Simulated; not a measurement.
All-electron atom: Cu I in [Ar] 3d9.5 4s1.5 (fractional occupations, a model configuration).

Method: scalar-relativistic Kohn-Sham, PBEsol, spin-polarised, spherical densities, point nucleus; open shells are filled with parallel spins first; computed with a radial shooting solver on a logarithmic mesh with Libxc functionals.

Energy parts (Ry):
total: -3306.94847
kinetic: 3355.81117
electron-nucleus: -7961.19921
Hartree: 1430.52876
exchange-correlation: -132.08919

Orbitals (lengths in bohr, moments of r in powers of bohr):
orbital  occ.  eigenvalue (Ry)       <r^4>   <1/r>
1s up       1        -650.1214  0.00003446   29.14
1s down     1        -650.1200  0.00003446   29.14
2s up       1        -78.21857    0.007432   6.322
2s down     1        -78.19754    0.007426   6.324
2p up       3        -67.55513    0.005540   6.206
2p down     3        -67.53900    0.005535   6.207
3s up       1         -8.60733      0.5606   2.000
3s down     1         -8.56703      0.5610   1.999
3p up       3         -5.48622      0.7819   1.847
3p down     3         -5.44613      0.7822   1.846
3d up       5         -0.54280       6.571   1.402
3d down   4.5         -0.50108       6.647   1.403
4s up       1         -0.40098       151.5  0.4660
4s down   0.5         -0.35822       167.2  0.4603
4p up       0         -0.07600        1370  0.2919

The highest occupied level is 4s down at -4.874 eV. The density falls to 0.001 e/bohr^3 at r = 4.17 bohr.

Cost: the run behind this took 0.21 s of wall time on one thread (processor not recorded).
